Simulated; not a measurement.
Es47+, 52 electrons, occupied as [Kr] 4d10 4f6.

Calculated with a radial shooting solver on a logarithmic mesh with Libxc functionals: Dirac Kohn-Sham, PBE, spin-unpolarised, spherical densities, point nucleus; open shells are shared between the two j in proportion to 2j + 1.

Energy parts (eV):
part                       energy
total                  -887193.42
kinetic                1151483.70
electron-nucleus      -2234582.76
Hartree                 208530.45
exchange-correlation    -12624.81

Orbitals (lengths in bohr, moments of r in powers of bohr; r(max) is where P^2 peaks):
orbital,occ.,eigenvalue (eV),r(max),<r^2>,small-component weight
1s1/2,2,-141065.0,0.007033,0.0002104,1.52e-01
2s1/2,2,-28782.63,0.04315,0.003061,3.64e-02
2p1/2,2,-27874.38,0.03011,0.002074,3.65e-02
2p3/2,4,-22313.44,0.04001,0.003231,2.99e-02
3s1/2,2,-8937.274,0.1222,0.01973,1.27e-02
3p1/2,2,-8531.259,0.1126,0.01759,1.27e-02
3p3/2,4,-7211.316,0.1319,0.02345,1.07e-02
3d3/2,4,-6600.076,0.1008,0.01740,1.06e-02
3d5/2,6,-6344.244,0.1058,0.01892,1.01e-02
4s1/2,2,-3715.673,0.2659,0.08428,5.16e-03
4p1/2,2,-3530.614,0.2608,0.08250,5.06e-03
4p3/2,4,-3134.004,0.2941,0.1032,4.38e-03
4d3/2,4,-2852.493,0.2786,0.09722,4.19e-03
4d5/2,6,-2777.608,0.2874,0.1029,4.04e-03
4f5/2,2.57143,-2426.055,0.2338,0.08533,3.72e-03
4f7/2,3.42857,-2403.362,0.2374,0.08762,3.66e-03

The highest occupied level is 4f7/2 at -2403.4 eV. Summed over all electrons, <r^2> = 2.648 bohr^2, which gives a Langevin (diamagnetic) susceptibility term of -2.1 x 10^-6 cm^3/mol. For comparison, the ionisation energy in NIST's Atomic Spectra Database is 2410 eV (theoretical). In exact Kohn-Sham theory the highest level is minus the ionisation energy, but local and semilocal functionals leave it too shallow, through self-interaction and a potential that decays too fast; potentials with the right tail come closer. The density falls to 0.001 e/bohr^3 at r = 0.89 bohr.

Beside tabulated values, note that spin-unpolarised runs miss the spin-polarisation part of the exchange energy of open shells.

The calculation behind this took 0.14 s (wall time) on one thread (processor not recorded).
